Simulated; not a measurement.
System: H2Se, singlet: map of symmetric stretch and bend. Scanned: Se-H bond length and H-Se-H angle.

Calculation: the program with restricted PBE0/cc-pVDZ.

Energy in mEh above the lowest grid point; x is the Se-H bond length (Å), y the H-Se-H angle (°).

```
|@@@@@@@@@@@|
|@@%%%@@@@@@|
|@%###%@@@@@|
|@#+++**#@@@|
|%+=--=+*#%@|
|*=-::-==*#@|
|*-:..:-=*#%|
|+:. ..:-+*#|
|=:   .::=*#|
|=:   .::=+#|
|+:.  .::=*#|
|*-. ..:-+*#|
```
Scale: ten equal steps from 0.0 (start of ' ') to 135.3 (end of '@'), in the order ' .:-=+*#%@'; x runs from 1.24 to 1.97, y from 70.0 (bottom) to 180 (top).

Values above 135 mEh are shown as the top step.

**Question.** Where are the minima of this surface on the grid?

**Answer.** Points that lie below all their neighbours on the grid: x = 1.47, y = 92.33 (0.0 mEh).
